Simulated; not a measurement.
# Reading a saddle point

A first-order saddle point of InSiH4Cl, closed shell, PBE0-D4/def2-TZVP, with one imaginary mode of 813i cm⁻¹:

```csv
atom,x (Å),y (Å),z (Å)
In1,-1.1000,-0.7080,0.6631
Si2,0.6554,0.8040,-0.3443
H3,0.5548,-1.0326,-0.5029
Cl4,-2.5373,-2.3794,1.4216
H5,-0.1703,0.6883,-1.5843
H6,1.4807,0.3898,0.8300
H7,1.1167,2.2378,-0.4833
```

Computed with an electronic-structure code (basis: def2-TZVPP and def2-QZVPP); correlated methods freeze the cores. Filled d shells of the heavier atoms are correlated. Core potentials replace the inner electrons of the atoms past krypton. The def2 sets are not built for correlating such inner shells, so the correlated values are less sure here. Extrapolation: Hartree–Fock as exp(−7.88 √X), correlation as X^−2.97.

(1) Which contacts change along the imaginary mode, and what lies on either side? (A judgement: the text doesn't fix the answer.)

(2) Which side is lower, and how far does the saddle lie above each? (To be estimated.)

No T1 diagnostic of these runs exceeds 0.017. The start structure is not quite a true minimum (one mode of 31i cm⁻¹).

Results:

(1) The calculation gives: The step is InSiH₄Cl ([SiH3][InH][Cl]) → InCl + SiH₄, with the molecules in contact on both sides. Shortening one way: Si2–H3; lengthening the same way: In1–Si2, In1–H3.
```
   pair  one side (Å)  saddle (Å)  other side (Å)
 Si2–H3          3.98        1.85            1.49
In1–Si2          2.56        2.53            4.02
 In1–H3          1.72        2.05            3.68
```

(2) The calculation gives: The side with Si2–H3 short is lower by 0.623 eV; the saddle lies 2.862 eV above it and 2.239 eV above the other (CCSD(T) at an estimated basis limit (MP2 extrapolated from triple and quadruple zeta, plus CCSD(T) − MP2 in triple zeta); electronic energies).

Losses and insertions of silylenes and their heavier kin drive the gas-phase chemistry of silicon and germanium vapour deposition.

Labels in which every atom is bracketed show which atoms are joined, not bond orders.

For scale, one of the runs: CCSD(T)/def2-TZVPP, 190 basis functions, launched by `dft run in.yaml --threads 4 --pin off --events-out ev --progress --plain --max-ram 9574MiB`. The run took 35 s on 4 CPU threads of an Arm Neoverse V2 (shared host), with 2.1 GiB of host memory at its peak.
